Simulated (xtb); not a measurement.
xtb input (GFN1-xTB):

```bash
xtb mol.xyz --gfn 1 --sp --chrg -1 --uhf 0
```
mol.xyz:
```
17

C      2.05138966    -1.21546272    -0.33073949
C      1.73696216     0.11493678     0.28849803
C      0.46805525     0.65845792     0.47603676
C     -0.83239356     0.30600869     0.12624755
C     -1.96414939     1.25240776     0.38496655
C     -1.22434257    -0.85620951    -0.73609525
H      1.69948151    -1.31816083    -1.36985024
H      3.13588724    -1.37738922    -0.35804507
H      1.62348854    -2.08680524     0.20645389
H      2.55590034     0.59684171     0.81304403
H      0.50266030     1.59952960     1.03419412
H     -2.38980866     1.70404229    -0.54044256
H     -2.82960826     0.76938054     0.87904765
H     -1.65317999     2.08478047     1.02509324
H     -1.54143622    -0.55112189    -1.75817984
H     -0.42175866    -1.58130854    -0.85938186
H     -2.09475536    -1.40062229    -0.32541816
```

Output:

```
           -------------------------------------------------
          |                Calculation Setup                |
           -------------------------------------------------

           -------------------------------------------------
          |                 G F N 1 - x T B                 |
           -------------------------------------------------

        Reference                      10.1021/acs.jctc.7b00118
      * Hamiltonian:
        H0-scaling (s, p, d)           1.850000    2.250000    2.000000
        zeta-weighting                 0.000000
      * Dispersion:
        s8                             2.400000
        a1                             0.630000
        a2                             5.000000
        s9                             0.000000
      * Repulsion:
        kExp                           1.500000
        rExp                           1.000000
      * Coulomb:
        alpha                          2.000000
        third order                    atomic
        anisotropic                    false
      * Halogen bond correction:
        rad-scale                      1.300000
        damping                        0.440000

          ...................................................
          :                      SETUP                      :
          :.................................................:
          :  # basis functions                  46          :
          :  # atomic orbitals                  46          :
          :  # shells                           34          :
          :  # electrons                        36          :
          :  # halogen bonds                     0          :
          :  max. iterations                   250          :
          :  Hamiltonian                  GFN1-xTB          :
          :  restarted?                      false          :
          :  GBSA solvation                  false          :
          :  PC potential                    false          :
          :  electronic temp.          300.0000000     K    :
          :  accuracy                    1.0000000          :
          :  -> integral cutoff          0.2500000E+02      :
          :  -> integral neglect         0.1000000E-07      :
          :  -> SCF convergence          0.1000000E-05 Eh   :
          :  -> wf. convergence          0.2000000E-04 e    :
          :  Broyden damping             0.4000000          :
          :  net charge                         -1          :
          :  unpaired electrons                  0          :
          ...................................................

 iter      E             dE          RMSdq      gap      omega  full diag
   1    -19.0180731 -0.190181E+02  0.881E+00    3.72       0.0  T
   2    -19.0383505 -0.202773E-01  0.532E+00    3.71       1.0  T
   3    -19.0379909  0.359522E-03  0.719E-01    3.67       1.0  T
   4    -19.0410038 -0.301289E-02  0.188E-01    3.68       1.0  T
   5    -19.0412239 -0.220060E-03  0.246E-02    3.68       1.0  T
   6    -19.0412277 -0.376802E-05  0.472E-03    3.68       5.1  T
   7    -19.0412278 -0.102933E-06  0.106E-03    3.68      22.9  T
   8    -19.0412278 -0.371261E-08  0.258E-04    3.68      94.2  T
   9    -19.0412278 -0.217000E-09  0.424E-05    3.68     572.5  T
  10    -19.0412278 -0.180478E-11  0.538E-06    3.68    4505.1  T

   *** convergence criteria satisfied after 10 iterations ***

         #    Occupation            Energy/Eh            Energy/eV
      -------------------------------------------------------------
         1        2.0000           -0.4509111             -12.2699
       ...           ...                  ...                  ...
        12        2.0000           -0.3208474              -8.7307
        13        2.0000           -0.3021824              -8.2228
        14        2.0000           -0.2871307              -7.8132
        15        2.0000           -0.2586283              -7.0376
        16        2.0000           -0.2515802              -6.8458
        17        2.0000           -0.2154450              -5.8626
        18        2.0000           -0.1076833              -2.9302 (HOMO)
        19                          0.0275925               0.7508 (LUMO)
        20                          0.0424396               1.1548
        21                          0.0463758               1.2620
        22                          0.0597396               1.6256
        23                          0.0955937               2.6012
       ...                                ...                  ...
        46                          0.8004905              21.7825
      -------------------------------------------------------------
                  HL-Gap            0.1352758 Eh            3.6810 eV
             Fermi-level           -0.0400454 Eh           -1.0897 eV

 SCC (total)                   0 d,  0 h,  0 min,  0.013 sec
 SCC setup                      ...        0 min,  0.000 sec (  0.717%)
 Dispersion                     ...        0 min,  0.000 sec (  0.569%)
 classical contributions        ...        0 min,  0.000 sec (  0.176%)
 integral evaluation            ...        0 min,  0.003 sec ( 24.745%)
 iterations                     ...        0 min,  0.003 sec ( 24.163%)
 molecular gradient             ...        0 min,  0.007 sec ( 48.677%)
 printout                       ...        0 min,  0.000 sec (  0.842%)

         :::::::::::::::::::::::::::::::::::::::::::::::::::::
         ::                     SUMMARY                     ::
         :::::::::::::::::::::::::::::::::::::::::::::::::::::
         :: total energy             -18.771184762159 Eh    ::
         :: gradient norm              0.034603274766 Eh/a0 ::
         :: HOMO-LUMO gap              3.681041126162 eV    ::
         ::.................................................::
         :: SCC energy               -19.041227761877 Eh    ::
         :: -> electrostatic           0.101834237512 Eh    ::
         :: repulsion energy           0.276222131216 Eh    ::
         :: dispersion energy         -0.006179131499 Eh    ::
         :: halogen bond corr.         0.000000000000 Eh    ::
         :: add. restraining           0.000000000000 Eh    ::
         :: total charge              -1.000000000000 e     ::
         :::::::::::::::::::::::::::::::::::::::::::::::::::::

           -------------------------------------------------
          |                Property Printout                |
           -------------------------------------------------

    * Orbital Energies and Occupations

         #    Occupation            Energy/Eh            Energy/eV
      -------------------------------------------------------------
         1        2.0000           -0.4509111             -12.2699
       ...           ...                  ...                  ...
         6        2.0000           -0.3611297              -9.8268
         7        2.0000           -0.3499017              -9.5213
         8        2.0000           -0.3466342              -9.4324
         9        2.0000           -0.3341967              -9.0940
        10        2.0000           -0.3293909              -8.9632
        11        2.0000           -0.3213950              -8.7456
        12        2.0000           -0.3208474              -8.7307
        13        2.0000           -0.3021824              -8.2228
        14        2.0000           -0.2871307              -7.8132
        15        2.0000           -0.2586283              -7.0376
        16        2.0000           -0.2515802              -6.8458
        17        2.0000           -0.2154450              -5.8626
        18        2.0000           -0.1076833              -2.9302 (HOMO)
        19                          0.0275925               0.7508 (LUMO)
        20                          0.0424396               1.1548
        21                          0.0463758               1.2620
        22                          0.0597396               1.6256
        23                          0.0955937               2.6012
        24                          0.0988034               2.6886
        25                          0.1015231               2.7626
        26                          0.1180374               3.2120
        27                          0.1285249               3.4973
        28                          0.1301458               3.5414
        29                          0.1469517               3.9988
       ...                                ...                  ...
        46                          0.8004905              21.7825
      -------------------------------------------------------------
                  HL-Gap            0.1352758 Eh            3.6810 eV
             Fermi-level           -0.0400454 Eh           -1.0897 eV

  Mulliken/CM5 charges         n(s)   n(p)   n(d)
     1C    -0.04092 -0.18434   0.993  3.048  0.000
     2C    -0.29171 -0.35450   1.005  3.287  0.000
     3C    -0.03643 -0.09118   1.044  2.992  0.000
     4C    -0.22548 -0.24967   1.026  3.200  0.000
     5C    -0.05333 -0.19405   1.001  3.053  0.000
     6C    -0.05345 -0.19479   0.996  3.057  0.000
     7H    -0.02155  0.02900   1.022  0.000  0.000
     8H    -0.03389  0.01676   1.034  0.000  0.000
     9H    -0.02691  0.02246   1.027  0.000  0.000
    10H    -0.03845  0.01686   1.038  0.000  0.000
    11H    -0.03758  0.01959   1.038  0.000  0.000
    12H    -0.03161  0.01740   1.032  0.000  0.000
    13H    -0.03207  0.01777   1.032  0.000  0.000
    14H    -0.01531  0.03657   1.015  0.000  0.000
    15H    -0.03164  0.01763   1.032  0.000  0.000
    16H     0.00314  0.05703   0.997  0.000  0.000
    17H    -0.03280  0.01745   1.033  0.000  0.000

Wiberg/Mayer (AO) data.
largest (>0.10) Wiberg bond orders for each atom

 ---------------------------------------------------------------------------
     #   Z sym  total        # sym  WBO       # sym  WBO       # sym  WBO
 ---------------------------------------------------------------------------
     1   6 C    3.985 --     2 C    1.017     8 H    0.988     7 H    0.978
                             9 H    0.975
     2   6 C    3.773 --     3 C    1.472     1 C    1.017    10 H    0.975
                             4 C    0.239
     3   6 C    3.988 --     2 C    1.472     4 C    1.466    11 H    0.964
     4   6 C    3.786 --     3 C    1.466     6 C    1.011     5 C    1.009
                             2 C    0.239
     5   6 C    3.984 --     4 C    1.009    14 H    0.985    13 H    0.980
                            12 H    0.976
     6   6 C    3.987 --     4 C    1.011    17 H    0.981    16 H    0.980
                            15 H    0.976
     7   1 H    1.023 --     1 C    0.978
     8   1 H    1.017 --     1 C    0.988
     9   1 H    1.018 --     1 C    0.975
    10   1 H    1.007 --     2 C    0.975
    11   1 H    1.012 --     3 C    0.964
    12   1 H    1.015 --     5 C    0.976
    13   1 H    1.019 --     5 C    0.980
    14   1 H    1.016 --     5 C    0.985
    15   1 H    1.015 --     6 C    0.976
    16   1 H    1.015 --     6 C    0.980
    17   1 H    1.019 --     6 C    0.981
 ---------------------------------------------------------------------------

Topologies differ in total number of bonds
Writing topology from bond orders to xtbtopo.mol

 dipole moment from electron density (au)
     X       Y       Z
  -0.6195  -0.2774  -0.2514  total (Debye):    1.840

           -------------------------------------------------
          | TOTAL ENERGY              -18.771184762159 Eh   |
          | GRADIENT NORM               0.034603274766 Eh/α |
          | HOMO-LUMO GAP               3.681041126162 eV   |
           -------------------------------------------------

------------------------------------------------------------------------
------------------------------------------------------------------------
Note: The following floating-point exceptions are signalling: IEEE_DENORMAL
normal termination of xtb
 total:
 SCF:
```
